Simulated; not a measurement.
Results of a calculation; reference values are marked as such.
Correlation energies from several functionals, in hartree. Species: Co4+ [Ar] 3d5; Fr [Rn] 7s1; Lu3+ [Xe] 4f14; As3+ [Ar] 3d10 4s2. Level of theory: non-relativistic Kohn-Sham, exchange-only B88, spin-polarised, spherical densities, point nucleus (a radial shooting solver on a logarithmic mesh with Libxc functionals). Every spin shell is full or empty, so the densities are truly spherical. Functionals are evaluated on that one density, not self-consistently.

[
 {"functional": "PW92", "Co4+": "-2.0643", "Fr": "-9.0757", "Lu3+": "-7.1106", "As3+": "-2.8160"},
 {"functional": "PZ", "Co4+": "-2.0519", "Fr": "-9.0863", "Lu3+": "-7.1144", "As3+": "-2.8129"},
 {"functional": "PBE", "Co4+": "-1.0425", "Fr": "-5.3659", "Lu3+": "-4.1272", "As3+": "-1.4755"},
 {"functional": "PBEsol", "Co4+": "-1.1998", "Fr": "-6.0015", "Lu3+": "-4.6302", "As3+": "-1.6912"},
 {"functional": "P86", "Co4+": "-1.1831", "Fr": "-6.0344", "Lu3+": "-4.6434", "As3+": "-1.6803"},
 {"functional": "AM05", "Co4+": "-1.8972", "Fr": "-8.5618", "Lu3+": "-6.6845", "As3+": "-2.5982"},
 {"functional": "SCAN", "Co4+": "-1.0328", "Fr": "-5.3963", "Lu3+": "-4.1780", "As3+": "-1.4886"},
 {"functional": "r2SCAN", "Co4+": "-1.0406", "Fr": "-5.4168", "Lu3+": "-4.1943", "As3+": "-1.4993"},
 {"functional": "B95", "Co4+": "-1.2563", "Fr": "-6.6723", "Lu3+": "-5.1357", "As3+": "-1.7972"},
 {"functional": "Tao-Mo", "Co4+": "-0.98556", "Fr": "-5.2466", "Lu3+": "-4.0308", "As3+": "-1.4113"}
]

Timing: 4 timed runs behind this needed 0.12 to 0.28 s of wall time each, on one thread (processor not recorded).
